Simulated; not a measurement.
Correlation energies from several functionals, in hartree. Species: Rb [Kr] 5s1; Cs54+ 1s1; Lr2+ [Rn] 5f14 7s1. Calculated with a radial shooting solver on a logarithmic mesh with Libxc functionals: non-relativistic Kohn-Sham, exchange-only PBE, spin-polarised, spherical densities, point nucleus. Every spin shell is full or empty, so the densities are truly spherical. Functionals are evaluated on that one density, not self-consistently.

functional       Rb       Cs54+     Lr2+
PW92        -3.3429   -0.074547  -11.004
VWN5        -3.3580   -0.074461  -11.047
Wigner      -1.9268           0  -5.4789
Chachiyo    -3.2953   -0.074384  -10.895
PBEsol      -2.0530  -0.0086018  -7.3748
LYP         -1.7818           0  -5.6490
P86         -2.0476   -0.062389  -7.4145
PW91        -1.9488   -0.012026  -7.0900
AM05        -3.0903   -0.064943  -10.429
OP (B88)    -1.7190           0  -5.5715
TPSS        -1.7986           0  -6.6235
revTPSS     -1.8259           0  -6.6685
B95         -2.1613           0  -8.3077
Tao-Mo      -1.7172           0  -6.5115

Cost: 3 timed runs behind this needed 0.04 to 0.34 s of wall time each, on one thread (processor not recorded).
